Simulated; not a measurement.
**Ligand exchange: BH(CH3)2 + CH6O3Si → BH(CH3)(OH) + C2H8O2Si**

Species: BH(CH3)2, singlet; CH6O3Si `CO[SiH](O)O`, singlet; BH(CH3)(OH), singlet; C2H8O2Si `CO[SiH](C)O`, singlet. The partners trade CH3 for OH: B–CH3 and Si–OH bonds give way to B–OH and Si–CH3.

Shapes, held fixed at every level: PBE0-D4/def2-TZVP. Flexible molecules stand in one conformer, not always the lowest. Programs: an electronic-structure code. Electronic energies: no zero-point or thermal term.

| level | kind | ΔE (kJ/mol) | less CCSD(T)/CBS estimate |
| --- | --- | --- | --- |
| PBE-D4/def2-TZVPP | GGA | -33.4 | -9.1 |
| r2SCAN-D4/def2-TZVPP | meta-GGA | -25.9 | -1.6 |
| B3LYP-D4/def2-TZVPP | global hybrid | -27.3 | -3.0 |
| wB97X-V/def2-TZVPP | range-separated hybrid | -26.2 | -1.9 |
| B2PLYP/def2-TZVPP | double hybrid | -26.0 | -1.7 |
| MP2/def2-TZVPP | perturbation theory | -25.7 | -1.4 |
| CCSD(T)/def2-TZVPP | coupled cluster or CI | -26.6 | -2.3 |
| CCSD(T)/CBS estimate | coupled cluster or CI | -24.3 | 0.0 |

The highest level, CCSD(T)/CBS estimate, gives ΔE = -24.3 kJ/mol; the levels span -33.4 to -24.3. The column of differences is taken from that level and isn't an error. No measured value is set beside it here. The CBS estimate extrapolates MP2 from def2-TZVPP and def2-QZVPP and adds CCSD(T) − MP2 in the triple-zeta set, cores frozen.

Timing: 27 of the runs behind this (inputs of 8 to 13 atoms) needed 1.3 s to 2.6 min of wall time each (median 6.5 s), on 2 to 4 threads of AMD EPYC 7R13 (where recorded), plus one NVIDIA H100 GPU for 6 of the runs. Some hosts and some GPUs were shared, so the times are rough. The program was a development build.
